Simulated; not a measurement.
Intended: Sb2, charge +1, doublet, at a GFN2-xTB geometry (a state made from the parent by changing its charge; the spin is typed, not shown lowest) (core potentials on Sb), BLYP/def2-SVP run with an electronic-structure code.

Here is a job for the program.
Input:
```yaml
crystal:
  periodic: [false, false, false]
  atoms:
    - {symbol: Sb, position_ang: [-0.00000000, -0.00000000, -2.54141874]}
    - {symbol: Sb, position_ang: [0.00000000, 0.00000000, 2.54141874]}
basis:
  gaussian:
    orbitals: def2-SVP
hamiltonian:
  xc: blyp
total_charge: 1
magnetization: {spin_polarized: true, initial_magnetization: 1}
```

The log (banner, timings and long lists left out):

```
Functional definition: BLYP
632 factors; their error is unknown
mean field evaluation 1: about -13061.0697 eV, gradient 5.8e0 eV
mean field evaluation 2: about -13060.6140 eV, gradient 5.3e0 eV
mean field evaluation 4: about -13060.9020 eV, gradient 7.9e0 eV
mean field evaluation 8: about -13058.7601 eV, gradient 1.4e1 eV
mean field evaluation 16: about -13062.3198 eV, gradient 9.3e-2 eV
mean field evaluation 32: about -13062.3550 eV, gradient 1.1e-3 eV
mean field evaluation 64: about -13062.3540 eV, gradient 6.0e-2 eV
mean field evaluation 96: about -13062.3550 eV, gradient 1.7e-3 eV
mean field evaluation 128: about -13060.7737 eV, gradient 2.3e-5 eV
mean field evaluation 160: about -13061.0001 eV, gradient 3.4e-5 eV
mean field evaluation 192: about -13061.8500 eV, gradient 1.3e-1 eV
mean field evaluation 224: about -13061.8612 eV, gradient 2.5e-2 eV
mean field evaluation 256: about -13061.8658 eV, gradient 4.7e-2 eV
mean field evaluation 288: about -13061.7350 eV, gradient 1.1e-1 eV
mean field evaluation 320: about -13062.3367 eV, gradient 1.3e-1 eV
mean field evaluation 352: about -13061.9438 eV, gradient 2.8e-2 eV
mean field evaluation 384: about -13061.8815 eV, gradient 4.4e-2 eV
mean field evaluation 416: about -13061.6722 eV, gradient 1.0e-1 eV
mean field evaluation 448: about -13062.3547 eV, gradient 1.9e-2 eV
mean field evaluation 480: about -13062.3522 eV, gradient 5.8e-2 eV
mean field evaluation 512: about -13062.3168 eV, gradient 1.8e-2 eV
mean field evaluation 544: about -13062.1534 eV, gradient 1.1e0 eV
mean field evaluation 576: about -13062.3543 eV, gradient 3.1e-2 eV
mean field evaluation 608: about -13061.4015 eV, gradient 3.6e-1 eV
mean field -13062.35502509 eV, -480.0326931897 hartree, gradient 8.6e-6 eV, S^2 2.746336; 27 other end points of the search recorded, 0 dependent functions left out
reference -13062.35530650 eV, -480.0327035315 hartree; 23, 22 occupied and 29, 30 virtual orbitals, 632 factors
Total energy: -13062.35530650 eV, -480.0327035315 hartree
```

Find the mistake and give the fix.

Coordinates in bohr were typed under position_ang. The run ends without an error, but with the wrong result: -480.03270 Eh against -480.13116 Eh for the correct input (61.79 kcal/mol). Signs: <S^2> 2.75 in place of 0.75. Mend: convert them to ångström.
Input:
```diff
   atoms:
-    - {symbol: Sb, position_ang: [-0.00000000, -0.00000000, -2.54141874]}
-    - {symbol: Sb, position_ang: [0.00000000, 0.00000000, 2.54141874]}
+    - {symbol: Sb, position_ang: [-0.00000000, -0.00000000, -1.34486088]}
+    - {symbol: Sb, position_ang: [0.00000000, 0.00000000, 1.34486088]}
 basis:
```
